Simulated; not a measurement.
Cost and result for the atomization energy of `C[CH2][Ga]([F])[F]` (10 atoms, 9 bonds).

Cartesian coordinates in Å:
```
C 0.494 -1.069 -0.646
C 0.247 -0.231 0.601
Ga -0.758 1.408 0.286
F -1.346 1.918 -1.281
F -1.198 2.572 1.515
H 1.061 -1.970 -0.399
H 1.061 -0.520 -1.400
H -0.440 -1.386 -1.115
H -0.307 -0.791 1.361
H 1.185 0.069 1.078
```

Total charge 0; spin multiplicity 1. Correlated methods include outer-core shells of Ga, which these sets cover unevenly. Scalar relativity is left out up to krypton. All single points use the PBE0-D4/def2-TZVP geometry. It is one conformer, not always the lowest. Program: an electronic-structure code. All runs use 4 threads of an Arm Neoverse V1 on a shared host. Times are those of one run each, without the atoms' runs, and a repeat can differ threefold. Electronic energies, without spin–orbit coupling; frozen cores. CCSD(T)/CBS adds CCSD(T) − MP2 in def2-TZVPP to the MP2 limit, and its time is that of the two runs behind it. T1 = 0.013. With those shells the extrapolation isn't a true limit. HSE06 is the plane-wave form, built on full-range PBE exchange.

CCSD(T)/CBS is a level of theory with its own doubt, some kJ/mol a heavy atom from the limit and from the frozen cores, so smaller differences don't rank the functionals.

```
                          level  functions  wall time  atomization (kJ/mol)  difference from CCSD(T)/CBS  per bond
         LDA (SPW92)/def2-TZVPP        242      1.3 s                4269.8                        516.8      57.4
             BLYP-D4/def2-TZVPP        242      2.2 s                3712.5                        -40.5      -4.5
PBE-D4/def2-TZVPP (with forces)        242      2.6 s                3800.8                         47.8       5.3
            BHLYP-D4/def2-TZVPP        242      3.3 s                3608.5                       -144.5     -16.1
            HSE06-D4/def2-TZVPP        242      3.4 s                3733.3                        -19.7      -2.2
        CAM-B3LYP-D4/def2-TZVPP        242      3.7 s                3749.8                         -3.2      -0.4
          r2SCANh-D4/def2-TZVPP        242      5.5 s                3726.5                        -26.5      -2.9
              B2PLYP/def2-TZVPP        242        6 s                3704.9                        -48.1      -5.3
             ωB97X-V/def2-TZVPP        242      8.5 s                3746.9                         -6.1      -0.7
               CCSD(T)/def2-SVP        113       10 s                3580.9                       -172.1     -19.1
                 MP2/def2-QZVPP        467       25 s                3810.4                         57.4       6.4
             CCSD(T)/def2-TZVPP        242    3.9 min                3675.0                        -78.0      -8.7
              CCSD(T)/CBS(def2)          –    4.3 min                3753.0                          0.0       0.0
```

From r2SCAN to r2SCAN0 (25 % exact exchange), in def2-TZVPP and without D4, the atomization energy moves by −65.1 kJ/mol: exact exchange takes away binding that semilocal exchange gives to molecules. At CCSD(T), def2-SVP lies −172.1 kJ/mol from the extrapolated value and def2-TZVPP −78.0 kJ/mol: correlation converges slowly with the basis, and small sets miss more of it in the bonded molecule than in its fragments. In def2-TZVPP, CCSD(T) changes the Hartree–Fock value by +893.0 kJ/mol (the triples alone add +51.8 kJ/mol) and MP2 changes it by +981.3 kJ/mol; breaking electron pairs costs correlation energy, which Hartree–Fock lacks.
